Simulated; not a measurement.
The gradient vanishes at this geometry of ZrH4.

```xyz
5

Zr     0.0000     0.0000     0.0002
H      0.0000     0.0000     1.8439
H      1.7381     0.0000    -0.6147
H     -0.8690     1.5052    -0.6147
H     -0.8690    -1.5052    -0.6147
```
Charge 0, spin multiplicity 1.

Question: Minimum or saddle, according to PBE0-D3(BJ)/def2-TZVP with def2 ECPs, restricted?

Answer: Minimum. Modes (cm⁻¹): 535, 535, 535, 626, 626, 1687, 1687, 1687, 1752. The finite-difference Hessian keeps the D3 coordination weights fixed.
